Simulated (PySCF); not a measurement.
Heteroatom series: fused [3,2-b] biheterole. All species are isolated molecules in the gas phase. Strings in code marks are SMILES.

Calculation: PBE-D3(BJ)/def2-TZVP // PBE-D3(BJ)/def2-SVP in PySCF. All candidates: neutral, multiplicity 1. Excitations are Tamm–Dancoff values on a coarser integration grid. The basis has no diffuse functions, so Rydberg states are missing or too high.

* **T1 excitation (TDA)**: 1.12 eV
* **HOMO**: -4.61 eV
* **HOMO–LUMO gap**: 1.39 eV

Q: Say which member has these values.
(A) `c1cc2[nH]ccc2[nH]1`
(B) `B1C=CC2=C1C=CB2`
(C) `C=C1C=CC2=C1C=CC2=C`
(D) `c1cc2sccc2s1`

A: C, `C=C1C=CC2=C1C=CC2=C`. The others give `c1cc2sccc2s1`: 3.14 eV, -5.33 eV, 3.61 eV; `B1C=CC2=C1C=CB2`: 0.05 eV, -5.09 eV, 0.37 eV; `c1cc2[nH]ccc2[nH]1`: 3.50 eV, -4.29 eV, 4.03 eV
